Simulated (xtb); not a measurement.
xtb input (GFN-FF):

```bash
xtb mol.xyz --gfnff --opt tight --chrg 0 --uhf 0
```
mol.xyz:
```
3

Li    -0.00000000    -0.00000000    -2.05571537
C     -0.00000000    -0.00000000    -0.15006635
N      0.00000000     0.00000000     1.00964918
```

End of the output:

```
         :::::::::::::::::::::::::::::::::::::::::::::::::::::
         ::                     SUMMARY                     ::
         :::::::::::::::::::::::::::::::::::::::::::::::::::::
         :: total energy              -0.609255867424 Eh    ::
         :: gradient norm              0.000165830680 Eh/a0 ::
         ::.................................................::
         :: bond energy               -0.534077153675 Eh    ::
         :: angle energy               0.000000000000 Eh    ::
         :: torsion energy             0.000000000000 Eh    ::
         :: repulsion energy           0.030106119282 Eh    ::
         :: electrostat energy        -0.104634713613 Eh    ::
         :: dispersion energy         -0.000650119417 Eh    ::
         :: HB energy                  0.000000000000 Eh    ::
         :: XB energy                  0.000000000000 Eh    ::
         :: bonded atm energy          0.000000000000 Eh    ::
         :: external energy            0.000000000000 Eh    ::
         :: add. restraining           0.000000000000 Eh    ::
         :: total charge               0.000000000000 e     ::
         :::::::::::::::::::::::::::::::::::::::::::::::::::::

           -------------------------------------------------
          |                Property Printout                |
           -------------------------------------------------

molecular dipole:
                 x           y           z       tot (Debye)
 q only:       -0.000       0.000      -2.026       5.150
           -------------------------------------------------
          |                Geometry Summary                 |
           -------------------------------------------------

      molecular mass/u    :       32.9574757
   center of mass at/Å    :        0.0000000      -0.0000000      -0.0512054
  moments of inertia/u·Å² :        0.3441824E-34   0.4537292E+02   0.4537292E+02
rotational constants/cm⁻¹ :        0.4897877E+36   0.3715351E+00   0.3715351E+00

 * 2 selected distances

     #   Z          #   Z                                           value/Å
     1   3 Li       2   6 C                                       1.9692788 (max)
     2   6 C        3   7 N                                       1.1538429 (min)

 * 2 distinct bonds (by element types)

   Z      Z             #   av. dist./Å        max./Å        min./Å
   3 Li   6 C           1     1.9692788     1.9692788     1.9692788
   6 C    7 N           1     1.1538429     1.1538429     1.1538429

optimized geometry written to: xtbopt.xyz

           -------------------------------------------------
          | TOTAL ENERGY               -0.609255867424 Eh   |
          | GRADIENT NORM               0.000165830680 Eh/α |
           -------------------------------------------------
########################################################################
[WARNING] Runtime exception occurred
-1- gfnff_setup: Could not read topology file.
########################################################################

------------------------------------------------------------------------
------------------------------------------------------------------------
 total:
 SCF:
Note: The following floating-point exceptions are signalling: IEEE_UNDERFLOW_FLAG IEEE_DENORMAL
normal termination of xtb
 ANC optimizer:
```
